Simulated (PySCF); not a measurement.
Ga2(mu-F)2(F)4 (F₆Ga₂), SMILES [F][Ga]([F])[F].[F][Ga]([F])[F] (of the two monomers; the molecule is their bridged dimer), neutral, multiplicity 1.

Geometry: B3LYP-D3(BJ)/def2-SVP. The isomer is the one that the SMILES or the coordinates give; other isomers of the formula were not compared.

Calculation: CAM-B3LYP/def2-TZVP (PySCF).

Isolated molecule, no solvent.

```yaml
total_energy: -4449.46255 hartree
point_group: D2h
highest_occupied_level: -13.50 eV
lowest_empty_level: -1.71 eV
orbital_gap: 11.79 eV
dipole_moment: 0.00 D
quadrupole, principal values (traceless, Buckingham form, about the centre of nuclear charge): -9.49, -2.60, 12.09 D·Å
```
